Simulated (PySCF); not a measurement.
Spinor energies of Cm⁵⁰⁺ (curium, charge +50)

Start: [Kr] 4d10. Calculated with PySCF 2.14 in an uncontracted even-tempered set (16 s from 7.4 bohr⁻², ratio 2.8; 14 p from 9.6 bohr⁻², ratio 2.8; 9 d from 9.6 bohr⁻², ratio 2.8; 3 f from 42 bohr⁻², ratio 3): generalised Hartree-Fock with the X2C-1e Hamiltonian and a Gaussian nucleus; one run each with spin-orbit coupling (SO) switched off, then screened by Boettger's factors.

| spinor shell | electrons | ε, spin-free (eV) | ε, screened SO (eV) | weight of nominal j (screened SO) | rms radius, screened SO (bohr) |
| --- | --- | --- | --- | --- | --- |
| 1s1/2 | 2 | -131506.6 | -131404.2 | 1.000 | 0.0143 |
| 2s1/2 | 2 | -27149.0 | -27116.9 | 1.000 | 0.0580 |
| 2p1/2 | 2 | -22723.4 | -26248.9 | 1.000 | 0.0484 |
| 2p3/2 | 4 | -22723.4 | -21513.3 | 1.000 | 0.0585 |
| 3s1/2 | 2 | -8810.6 | -8800.5 | 1.000 | 0.147 |
| 3p1/2 | 2 | -7571.3 | -8409.4 | 1.000 | 0.139 |
| 3p3/2 | 4 | -7571.3 | -7273.7 | 1.000 | 0.159 |
| 3d3/2 | 4 | -6545.7 | -6678.0 | 1.000 | 0.137 |
| 3d5/2 | 6 | -6545.7 | -6452.4 | 1.000 | 0.142 |
| 4s1/2 | 2 | -3862.8 | -3859.5 | 1.000 | 0.304 |
| 4p1/2 | 2 | -3411.9 | -3681.1 | 1.000 | 0.302 |
| 4p3/2 | 4 | -3411.9 | -3314.5 | 1.000 | 0.338 |
| 4d3/2 | 4 | -3007.2 | -3049.1 | 1.000 | 0.320 |
| 4d5/2 | 6 | -3007.2 | -2977.7 | 1.000 | 0.329 |

```csv
quantity,spin-free,screened SO
E (hartree),-29474.68873,-29589.05919
M_J,0,0
⟨J²⟩,0.000,0.000
⟨L²⟩,0.000,0.289
⟨S²⟩,0.000,0.289
```

Breit and QED terms are absent; they matter most for the inner s and p1/2 levels.

Densities and radii are taken from the X2C orbitals without a picture-change correction, which distorts them close to the nucleus.

Without spin-orbit coupling the j labels of p, d and f shells carry no meaning; the spin-free column gives the mean over the occupied spinors of each nl shell.
